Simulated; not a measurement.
The holmium ion Ho4+, 63 electrons, occupied as [Xe] 4f8 6s1 (not the ground configuration). Calculated with a radial shooting solver on a logarithmic mesh with Libxc functionals: scalar-relativistic Kohn-Sham, PBE, spin-unpolarised, spherical densities, point nucleus.

Normalised radial functions P(r) = r R(r), r in bohr:

r	4s	4p	5s
0.001354	0.1513	0.0052	0.0652
0.001821	0.1890	0.0086	0.0815
0.002448	0.2330	0.0142	0.1005
0.003291	0.2822	0.0233	0.1217
0.004424	0.3333	0.0383	0.1437
0.005948	0.3795	0.0623	0.1636
0.007997	0.4090	0.1000	0.1763
0.01075	0.4042	0.1572	0.1741
0.01446	0.3416	0.2397	0.1469
0.01928	0.2030	0.3461	0.0869
0.02592	-0.0287	0.4736	-0.0133
0.03485	-0.3223	0.5878	-0.1399
0.04686	-0.5819	0.6234	-0.2510
0.063	-0.6418	0.4873	-0.2741
0.0847	-0.3415	0.1108	-0.1397
0.1139	0.2941	-0.4411	0.1375
0.1531	0.8839	-0.8736	0.3817
0.2058	0.8285	-0.7595	0.3213
0.2768	-0.0949	0.0599	-0.1179
0.3721	-1.2440	1.1062	-0.5566
0.5003	-1.6481	1.5795	-0.4387
0.6726	-1.1536	1.2310	0.2702
0.9043	-0.4687	0.5835	0.9505
1.216	-0.1063	0.1641	1.0568
1.635	-0.0119	0.0248	0.6704
2.198	-0.0005	0.0017	0.2517
2.955	0.0000	0.0000	0.0520
3.972	0.0000	0.0000	0.0051
5.341	0.0000	0.0000	0.0002
7.181	0.0000	0.0000	0.0000

4s: eigenvalue -478.76 eV, 3 radial nodes at r = 0.0251, 0.100, 0.270 bohr, <r> = 0.517 bohr, 90 % of the charge inside 0.741 bohr. 4p: eigenvalue -371.62 eV, 2 radial nodes at r = 0.0903, 0.272 bohr, <r> = 0.547 bohr, 90 % of the charge inside 0.794 bohr. 5s: eigenvalue -105.05 eV, 4 radial nodes at r = 0.0251, 0.0994, 0.259, 0.610 bohr, <r> = 1.20 bohr, 90 % of the charge inside 1.71 bohr.

Timing: the run behind this took 0.15 s (wall time) on one thread (processor not recorded).
